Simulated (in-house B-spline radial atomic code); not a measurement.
Ionisation energies with and without relativity, with size and susceptibility from the Dirac run. Dirac energy differences include first-order Breit, QED and recoil terms. NIST's values go from ground level to ground level; the uncertainty of those that are theory runs from under 0.1 % in few-electron ions to several per cent in heavy many-electron ones. Computed with a radial B-spline atomic code at the basis-set limit: non-relativistic Hartree-Fock and Dirac-Hartree-Fock, averages of the configuration (point nuclei without relativity, finite nuclei with it).

For ions that NIST doesn't list, the configuration is carried over from the isoelectronic series.

| ion | configuration | configuration after | ionisation non-relativistic (eV) | ionisation Dirac Breit and QED (eV) | tabulated value (eV) | tabulated kind | radius at density 0.001 (bohr) | diamagnetic susceptibility (10⁻⁶ cm³/mol) |
| --- | --- | --- | --- | --- | --- | --- | --- | --- |
| Be2+ | 1s2 | 1s1 | 152.69 | 152.69 | 153.8962 | tabulated theory | 1.451 | -0.36706 |
| Ca2+ | [Ne] 3s2 3p6 | [Ne] 3s2 3p5 | ? | ? | ? | measured | ? | ? |
| V2+ | [Ar] 3d3 | [Ar] 3d2 | 27.34 | 27.18 | 29.3111 | measured | 3.092 | -13.089 |
| Cd2+ | [Kr] 4d10 | [Kr] 4d9 | 36.69 | 36.10 | 37.468 | measured | 3.186 | -23.077 |
| Xe2+ | [Kr] 4d10 5s2 5p4 | [Kr] 4d10 5s2 5p3 | ? | ? | ? | semi-empirical | ? | ? |
| Ho2+ | [Xe] 4f11 | [Xe] 4f10 | 25.42 | 20.89 | 22.79 | semi-empirical | 3.328 | -29.397 |
| Tm2+ | [Xe] 4f13 | [Xe] 4f12 | 25.91 | 21.00 | 23.66 | semi-empirical | 3.27 | -28.475 |
| At2+ | [Xe] 4f14 5d10 6s2 6p3 | [Xe] 4f14 5d10 6s2 6p2 | 26.46 | 27.08 | 26.58 | semi-empirical | 4.059 | -43.429 |
| Pu2+ | [Rn] 5f6 | [Rn] 5f5 | 24.71 | 18.26 | 21.1 | semi-empirical | 3.731 | -44.876 |
| Rf2+ | [Rn] 5f14 7s2 | [Rn] 5f14 7s1 | ? | ? | ? | tabulated theory | ? | ? |
| Cn2+ | [Rn] 5f14 6d9 7s1 | [Rn] 5f14 6d7 7s2 | - | - | - | - | 3.771 | -48.589 |
| Og2+ | [Rn] 5f14 6d10 7s2 7p4 | [Rn] 5f14 6d10 7s2 7p3 | 25.89 | 28.11 | - | - | 4.241 | -58.766 |

(1) Fill in the row of Ca2+.

(2) Fill in the row of Xe2+.

(3) Fill in the row of Rf2+.

## Answers

(1) ionisation non-relativistic (eV): 49.91; ionisation Dirac Breit and QED (eV): 49.91; tabulated value (eV): 50.91316; radius at density 0.001 (bohr): 2.976; diamagnetic susceptibility (10⁻⁶ cm³/mol): -12.174.

(2) ionisation non-relativistic (eV): 30.67; ionisation Dirac Breit and QED (eV): 30.84; tabulated value (eV): 31.05; radius at density 0.001 (bohr): 3.886; diamagnetic susceptibility (10⁻⁶ cm³/mol): -34.281.

(3) ionisation non-relativistic (eV): 18.77; ionisation Dirac Breit and QED (eV): 22.14; tabulated value (eV): 23.84; radius at density 0.001 (bohr): 4.34; diamagnetic susceptibility (10⁻⁶ cm³/mol): -49.259.

Cost: 47 timed runs behind this took 0.01 to 3.3 s of wall time each (median 0.26 s), on one thread (processor not recorded).
